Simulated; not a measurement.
Two structures of CH5F2Si2+

We compare a, a singlet given by its coordinates, with b, a singlet given by its coordinates. Both are isolated ions in the gas phase, relaxed with PBE0-D3(BJ)/def2-SVP.

a (Å):

```xyz
10

C    -0.2866    2.0010   -0.8660
F     1.2409   -0.1348   -2.2130
F     2.5824    1.4005   -0.5245
Si    1.1734    0.9456   -1.0667
Si   -0.7266    0.8216    0.5575
H    -1.0004    1.9848   -1.7049
H    -0.0819    3.0363   -0.5502
H    -1.7525   -0.2097    0.2961
H     0.6624   -0.0419    0.2373
H    -0.4478    1.2811    1.9343
```

Close contacts (Å): C1–Si4 1.81, C1–Si5 1.90, F2–Si4 1.58, F3–Si4 1.58, Si4–Si5 2.50, C1–H6 1.10, C1–H7 1.10, Si4–H9 1.71, Si5–H8 1.48, Si5–H9 1.67, Si5–H10 1.48.

b (Å):

```xyz
10

C    -0.2197   -1.6033   -0.4162
F    -0.8498   -0.2853   -2.9246
F     0.9856    0.4701   -1.1752
Si    1.5642   -1.0474   -0.3005
Si   -0.7237   -0.0880   -1.3552
H    -0.7197   -1.7048    0.5613
H    -0.3672   -2.5307   -0.9944
H     2.5427   -1.6258   -1.2400
H     2.0496   -0.5167    0.9872
H    -1.5451    1.0074   -0.8290
```

Close contacts (Å): C1–Si4 1.87, C1–Si5 1.85, F2–Si5 1.59, F3–Si4 1.84, F3–Si5 1.81, C1–H6 1.10, C1–H7 1.10, Si4–H8 1.47, Si4–H9 1.47, Si5–H10 1.47.

Energies in hartree; the thermal terms are from PBE0-D3(BJ)/def2-SVP harmonic frequencies (ideal gas, rigid rotor, one conformer each, 298.15 K, 1 atm) and include the zero-point energy:

```
                              a           b
E, CCSD(T)/def2-SVP  −817.728115  −817.756410
    E, MP2/def2-SVP  −817.670616  −817.699304
  E, MP2/def2-TZVPP  −818.398037  −818.417138
  zero-point energy     0.059239     0.059871
       H(298 K) − E     0.066916     0.067281
       G(298 K) − E     0.028317     0.029524
```

Question: Correct the CCSD(T) difference for the basis set by the MP2 change, then work out ΔE, ΔE₀, ΔH and ΔG for a → b in kcal/mol (1 Eh = 627.51 kcal/mol) and the equilibrium ratio [b]/[a].

Answer: 1. Differences b − a: CCSD(T) −0.028295, MP2 in the small set −0.028688, MP2 in the large set −0.019101 Eh.
2. ΔE = −0.028295 + (−0.019101 − (−0.028688)) = −0.018708 Eh = −11.74 kcal/mol.
3. ΔE₀ = ΔE + ΔZPE = −0.018708 + (+0.000632) Eh = −11.34 kcal/mol.
4. ΔH = ΔE + (+0.000365) Eh = −11.51 kcal/mol.
5. ΔG = ΔE + (+0.001207) Eh = −10.98 kcal/mol, so ΔS = (ΔH − ΔG)/T = −7.4 J/(mol K).
6. kT = 0.9442 mEh, so K = [b]/[a] = exp(−ΔG/kT) = exp(+18.54) ≈ 1.1 × 10^8.

Structure b is favoured at this temperature. An error of 1 kcal/mol in ΔG would change K by a factor of 5.4. The basis-set step is large, which makes the value less sure. Mirror images and further conformers aren't counted.

Other levels gave ΔE = −16.0 (PBE0-D3(BJ)/def2-SVP); −21.7 (HF/def2-SVP); −18.0 (MP2/def2-SVP); −17.8 (CCSD(T)/def2-SVP) kcal/mol. The correlated steps freeze 13 core orbitals. Programs: an electronic-structure code.

Time and hardware: 10 timed runs behind this (inputs of 10 atoms) took 8.4 s to 2.4 min of wall time each (median 17 s), on 2 threads of Intel Xeon Platinum 8375C (Ice Lake). Launch command: `dft run input.yaml --threads 2 --pin off --max-ram 4350MiB --events-out events.jsonl --progress --plain --runs-dir runs`. The hosts were shared, so the times are rough. The program was a development build.
